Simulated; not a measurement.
SSi, triplet, geometry from GFN2-xTB (the spin is typed, not shown lowest).

The program was given this input:
Input:
```yaml
crystal:
  periodic: [false, false, false]
  atoms:
    - {symbol: Si, position_ang: [-0.00000000, -0.00000000, -1.11967259]}
    - {symbol: S, position_ang: [0.00000000, 0.00000000, 0.97971351]}
basis:
  gaussian:
    orbitals: STO-3G
hamiltonian:
  xc: r2scan
magnetization: {spin_polarized: true, initial_magnetization: 2}
```

Task: Estimate the total energy that R2SCAN/STO-3G returns for this input.

Result: -679.7275 Eh

Task: What <S^2> does R2SCAN/STO-3G give?

Result: 2.002

Task: Estimate the number of basis functions that R2SCAN/STO-3G returns for this input.

Result: 18
